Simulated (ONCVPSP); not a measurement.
**Building the ONCV potential for boron (PBE, scalar-relativistic).**

B (Z = 5), optimised norm-conserving Vanderbilt (ONCV), made with ONCVPSP 4.0.1 (PBE, scalar-relativistic). Core none, reference 1s2 2s2 2p1. Waves: 1s+2s: rc 0.65 bohr, ncon 4, nbas 8, qcut 19.2 1/bohr, 2 projectors; 2p: rc 4.00 bohr, ncon 3, nbas 6, qcut 4.2 1/bohr, 2 projectors, debl 0.7 Ha; d scattering state at 0.04 Ha: rc 4.15 bohr, ncon 3, nbas 7, qcut 2.8 1/bohr, 2 projectors, debl 1 Ha. Local part: polynomial inside 0.55 bohr (lpopt 4, dvloc0 0 Ha). Core correction: none.

Results:

```
Cutoffs needed      : 139 Ha and 159 Ha (the cutoffs (Ha) at which the residual kinetic energy of the hardest occupied pseudo-wave falls to 1 and 0.1 mHa per electron)
Ghost test          : no bound ghost flagged; GHOST(+) flagged for p at 3.7 eV, d at 390.7 eV
Configuration tests : 1 of 4 tests not solved or not reliable
```

Generation and tests took about 3.1 s on one core of a shared server CPU.
